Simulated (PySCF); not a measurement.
# Polarisability and C₆ of Pu⁵⁵⁺ (plutonium, charge +55)

[Kr] 4d3, high-spin 4F determinant. All numbers are calculated (PySCF 2.14, the spin-free X2C one-electron Hamiltonian (Gaussian nucleus), in an even-tempered Gaussian basis (18 s from 7.7 bohr⁻², ratio 2.5; 14 p from 10 bohr⁻², ratio 2.5; 8 d from 10 bohr⁻², ratio 2.5; 4 f from 43 bohr⁻², ratio 2.7; 3 g from 64 bohr⁻², ratio 2.7)). Coupled (time-dependent) response in atomic units; α is the mean over directions.

```json
{"method": "PBE0", "mean α (bohr³)": "0.01213", "C₆ (like pair)": "0.002272", "S(−4)": "4.250e-05"}
```

S(−4) is the Cauchy moment in α(ω) = α(0) + S(−4) ω² + …

Spin-orbit coupling is absent.

α(iu) at PBE0:

```csv
u (hartree),α(iu) (bohr³)
0,0.01213
2.00,0.01196
4.00,0.01149
8.00,0.009992
12.0,0.008325
16.0,0.006880
20.0,0.005740
30.0,0.003920
40.0,0.002930
60.0,0.001926
100,0.001116
```

A single London oscillator, α(iu) = α/(1 + u²/ω²), gives C₆ = (3/4) ω α². Matching the computed C₆ needs ω = 4 × 0.002272 / (3 × 0.01213²) = 20.6 hartree.

For an ion, C₆ is the dispersion term alone; charge-induced terms of lower order in 1/R come first.

Spin-orbit coupling is strong in this species (close to jj coupling), so the high-spin LS determinant is a model state, not a physical level.
